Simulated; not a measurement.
Results of a calculation; reference values are marked as such.
Species: Cm36+. Configuration: [Xe] 4f4 6s2 (not the ground configuration). Code: a radial shooting solver on a logarithmic mesh with Libxc functionals. Model: scalar-relativistic Kohn-Sham, PBE, spin-polarised, spherical densities, point nucleus; open shells are filled with parallel spins first (spin-orbit coupling, left out, can overturn this in heavy ions).

Radial electron density D(r) = 4 pi r^2 rho(r):

```
   r/bohr * D(r) (the largest magnitude, 192, reaches the edge; | marks zero)
0.0008982 |      *
 0.001029 |       *
  0.00117 |         *
  0.00134 |          *
 0.001535 |            *
 0.001759 |               *
 0.002015 |                 *
 0.002309 |                   *
 0.002645 |                      *
  0.00303 |                         *
 0.003472 |                            *
 0.003977 |                               *
 0.004521 |                                  *
 0.005179 |                                    *
 0.005934 |                                      *
 0.006798 |                                       *
 0.007788 |                                       *
 0.008923 |                                       *
  0.01022 |                                      *
  0.01171 |                                     *
  0.01342 |                                   *
  0.01537 |                                  *
  0.01761 |                                   *
  0.02002 |                                    *
  0.02293 |                                        *
  0.02628 |                                            *
   0.0301 |                                                 *
  0.03449 |                                                     *
  0.03951 |                                                      *
  0.04527 |                                                     *
  0.05186 |                                                 *
  0.05942 |                                             *
  0.06808 |                                          *
  0.07737 |                                           *
  0.08864 |                                               *
   0.1016 |                                                   *
   0.1164 |                                                   *
   0.1333 |                                             *
   0.1527 |                                    *
    0.175 |                            *
   0.2005 |                          *
   0.2297 |                            *
   0.2631 |                              *
   0.3015 |                           *
   0.3426 |                      *
   0.3925 |               *
   0.4497 |           *
   0.5152 |         *
   0.5903 |      *
   0.6763 |    *
   0.7748 |  *
   0.8877 | *
    1.017 |*
    1.165 *
    1.324 *
    1.517 *
    1.738 *
    1.991 *
```

D(r) has 4 maxima, at r = 0.00785, 0.0395, 0.109, 0.265 bohr, and minima at 0.0160, 0.0697, 0.199 bohr, inside which lie 1.82, 10.75, 29.38 electrons.

Timing: the run behind this needed 0.19 s of wall time on one thread (processor not recorded).
